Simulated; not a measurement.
Starting geometry of a relaxation: SiH2F, start shape: T-shaped, trans F/H.

```xyz
4

Si    -0.3495     0.0000    -0.0640
F     -0.3495     0.0000     1.5900
H     -0.3495     0.0000    -1.4620
H      1.0485     0.0000    -0.0640
```
Charge 0, spin multiplicity 2.

Calculation: PBE-D3(BJ)/def2-TZVP, unrestricted as run.

After 7 energy evaluations the energy has fallen by 11.1 kcal/mol and the intended bonds are there, in a shape that is T-shaped, trans F/H. The end point (Cs): first-order saddle, 2504i cm⁻¹. The lowest imaginary mode moves mainly H3. The symmetry of the start probably held the run here.
Pushed off the saddle, the structure relaxes by a further 41.6 kcal/mol and now the bonds are those of the previous point, in a shape that is pyramidal, angles summing to 327° (now against before: H–Si 1.50 against 1.51/1.60 Å; bond angles differing by up to 61°, perhaps another electronic state). The end point (Cs): minimum.

Final distances Si1–F2 1.624 Å, Si1–H3 1.501 Å, Si1–H4 1.501 Å; angles at Si1 108, 108, 111°.

At the end point <S²> = 0.75. At the first point: An imaginary wavenumber of thousands of cm⁻¹ is too large for an ordinary out-of-plane bend like this one; in such a mode it usually comes from a determinant near an instability or a crossing of states. Bonds are judged by distance (1.2 times the sum of covalent radii, 1.32 for bridging hydrogen, 1.5 where pieces are held stiffly; atoms across a flat four-ring of two O, N, S or halogen bridges, and doubly bridged s-block atoms, are not joined).
